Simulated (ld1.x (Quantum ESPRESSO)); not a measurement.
## Pseudopotential generation for Pt (Z = 78): RRKJ, LDA (PZ), scalar-relativistic.

```
Element                 : Pt (Z = 78)
Generator               : ld1.x (Quantum ESPRESSO) 7.5
Type                    : norm-conserving RRKJ (Kleinman–Bylander form)
Functional              : LDA (PZ)
Relativity              : scalar-relativistic
Frozen core             : [Kr] 4d10 4f14
Valence charge          : 18
Reference configuration : 5s2 5p6 5d9 6s1 6p0
Partial waves           : 5p (bound): rc 1.10 bohr; 5d (bound): rc 2.10 bohr; 5s (bound): rc 1.25 bohr
Local potential         : the s channel
Core correction         : a·sin(br)/r model core, default radius (core density twice the valence density)
```

Occupied shells without a wave of their own: 6s. They enter only through the test configuration that unscreens the potential, and ld1.x also counts them in the model core charge.

All-electron outer shells of the reference configuration (LDA (PZ), scalar-relativistic, ld1.x):

```json
{"shell": "4d", "level (eV)": "-306.79", "outermost node (bohr)": "0.20", "outermost maximum (bohr)": "0.42"}
{"shell": "5s", "level (eV)": "-102.20", "outermost node (bohr)": "0.49", "outermost maximum (bohr)": "0.87"}
{"shell": "4f", "level (eV)": "-70.51", "outermost node (bohr)": "–", "outermost maximum (bohr)": "0.38"}
{"shell": "5p", "level (eV)": "-56.29", "outermost node (bohr)": "0.53", "outermost maximum (bohr)": "0.98"}
{"shell": "5d", "level (eV)": "-6.38", "outermost node (bohr)": "0.57", "outermost maximum (bohr)": "1.26"}
{"shell": "6s", "level (eV)": "-5.97", "outermost node (bohr)": "1.14", "outermost maximum (bohr)": "2.38"}
{"shell": "6p", "level (eV)": "-0.96", "outermost node (bohr)": "1.36", "outermost maximum (bohr)": "3.55"}
```

Q: Is a potential produced?

A: No. ld1.x (Quantum ESPRESSO) 7.5 stopped with "compute_phi: phi has nodes before r_c": the RRKJ expansion in Bessel functions gave a pseudo-wave with a node inside its radius. Before that it printed "This function has    1 nodes for 0 < r <    1.098".

Cost: the calculation behind this lasted 0.68 s of wall time on one thread (processor not recorded).
